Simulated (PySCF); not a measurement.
Ionisation energy of U⁹⁰⁺ by level of theory

U⁹⁰⁺ 1s2 (1S) → U⁹¹⁺ 1s1 (2S), as a difference of total energies. All numbers are calculated (PySCF 2.14, the spin-free X2C one-electron Hamiltonian (Gaussian nucleus), in an even-tempered Gaussian basis (16 s from 330 bohr⁻², ratio 2.2; 7 p from 500 bohr⁻², ratio 2.4; 4 d from 1500 bohr⁻², ratio 2.4; 3 f from 2300 bohr⁻², ratio 2.4; 3 g from 3400 bohr⁻², ratio 2.4)). Correlated levels: nothing frozen; virtual orbitals above 40 to 60 times the deepest correlated orbital energy dropped. The calculations carry no spin-orbit coupling.

```
                 method  ionisation energy (eV)
                    UHF                129979.6
    MP2 (all electrons)                129982.3
SCS-MP2 (all electrons)                129982.8
   CCSD (all electrons)                129982.3
```

Problem. How much does correlation contribute at MP2 (all electrons)?

Solution. 129982.3 − (129979.6) = 2.7 eV, measured against UHF.

For this ion Breit and QED terms and the two-electron picture change, all absent here, outweigh the differences among the correlated methods.

With two correlated electrons CCSD is exact in that space.

For comparison: 129569.9 ± 0.7 eV (theoretical estimate listed by NIST; NIST Atomic Spectra Database, ionization energies).
